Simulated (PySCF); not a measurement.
B(F)(Me)2(NH3) (C₂H₉BFN), SMILES FB(C)C.N (of its parts, which are bonded in the computed structure), neutral, multiplicity 1.

Geometry optimised at B3LYP-D3(BJ)/def2-SVP.

Method: PySCF with PBE/def2-TZVP.

Symmetry labels are those of the subgroup Cs that the program uses (full group Cs).

**Question.** List the valence orbital energies around the gap with their symmetry. (Estimate from the structure and the level; the computed values follow.)

**Answer.** 
```tsv
orbital	symmetry	energy (eV)
HOMO−7	A'	-9.40
HOMO−6	A"	-9.30
HOMO−5	A'	-8.62
HOMO−4	A"	-8.46
HOMO−3	A'	-8.30
HOMO−2	A"	-8.02
HOMO−1	A'	-7.02
HOMO	A"	-5.97
LUMO	A'	-0.81
LUMO+1	A'	0.85
LUMO+2	A"	0.97
LUMO+3	A'	1.26
```
